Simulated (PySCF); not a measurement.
**Electronic absorption of Ga(CNMe)Cl3**

Ga(CNMe)Cl3, C₂H₃Cl₃GaN.
Bonds: Ga1–C2, Ga1–Cl8, Ga1–Cl9, Ga1–Cl10, C2–N3, N3–C4. Hydrogens: H5, H6, H7 on C4.

Level of theory: PySCF, TDDFT CAM-B3LYP/def2-SVPD, vertical, gas phase, core orbitals frozen in the response. Isolated species at its PBE0-D3(BJ)/def2-SVP geometry, gas phase. Relativistic effects, spin–orbit coupling among them, are left out although an element past zinc is present.

**Question.** What does the calculation give for the low-lying excited states?

**Answer.** 

```
state  E (eV)  λ (nm)  ν̃ (cm⁻¹)       f    main configurations (H = HOMO, L = LUMO)
   S1    6.55   189.4      52790  0.0083                                   H→L (92%)
   S2    6.55   189.3      52820  0.0081                                 H→L+1 (91%)
   S3    6.69   185.4      53950  0.0015   H-1→L (38%), H-3→L+1 (22%), H-2→L+1 (18%)
   S4    6.72   184.4      54230  0.0042     H-1→L+1 (30%), H-3→L (19%), H-5→L (17%)
   S5    6.73   184.3      54250  0.0000     H-2→L+1 (29%), H-1→L (27%), H→L+3 (25%)
   S6    6.79   182.6      54750  0.0044     H-3→L (34%), H-2→L (34%), H-1→L+1 (12%)
   S7    6.81   182.1      54910  0.0011     H-3→L+1 (34%), H-1→L (24%), H-4→L (14%)
   S8    6.83   181.5      55090   0.070                  H-1→L+1 (46%), H-2→L (44%)
   S9    6.85   181.1      55220  0.0003   H-2→L+1 (47%), H-5→L+1 (18%), H-4→L (11%)
  S10    6.94   178.7      55950  0.0076     H-5→L (30%), H-3→L (26%), H-4→L+1 (15%)
  S11    6.95   178.3      56070  0.0008    H-5→L+1 (46%), H-4→L (28%), H-1→L+3 (9%)
  S12    6.98   177.5      56330   0.052    H-4→L+1 (56%), H-5→L (22%), H-3→L+1 (8%)
  S13    7.03   176.3      56710  0.0002     H→L+3 (37%), H-5→L+1 (22%), H-4→L (17%)
  S14    7.32   169.3      59070  0.0026  H-5→L+3 (50%), H-2→L+3 (12%), H-3→L+3 (9%)
```

Triplets (Tamm–Dancoff): T1 6.22 eV, H-3→L (48%), H-5→L (24%); T2 6.22 eV, H-3→L+1 (55%), H-5→L+1 (15%); T3 6.35 eV, H-10→L+1 (23%), H-9→L (23%), H-1→L+1 (12%); T4 6.37 eV, H→L (35%), H→L+3 (32%).

The lowest singlet level (S1/S2) comes at 189 nm (632 kJ/mol) in the vacuum ultraviolet; it is weak. The most intense listed level is S8 at 6.83 eV (182 nm, f = 0.070), 0.29 eV above S1. S1/S2 and S4/S5 lie within about 0.01 eV of each other in each set. Löwdin shares by element: HOMO chlorine 100%; LUMO (one of a set within 0.03 eV) carbon 46%, nitrogen 30%, gallium 8% (atoms not listed hold the other 16%). Orbital energies (eV): HOMO-3 -10.22, HOMO-2 -10.05, HOMO-1 -10.04, HOMO -9.78, LUMO -0.59, LUMO+1 -0.57, LUMO+2 0.09. The listed states span 0.78 eV, and the widest gap between neighbours is 0.29 eV (S13 to S14). Weighted by f, the mean energy of these states is 6.86 eV. Orbitals of the list HOMO-3 to LUMO+2 that lie within 0.01 eV of each other are written together with a slash and their weights summed (≥ marks a lower bound); for degenerate orbitals outside that list single weights are arbitrary. Singlets were solved by full linear response, triplets in the Tamm–Dancoff approximation. The highest level found (7.34 eV, f 0.0050 so far) is left out, since the window may have cut off a degenerate partner.

Run time: the TDDFT CAM-B3LYP/def2-SVPD run behind this (10 atoms in its input) took 3 min on one thread of Intel Xeon at 2.5 GHz, with a peak memory of 1 GiB. The host was shared with other jobs, which can slow a run.
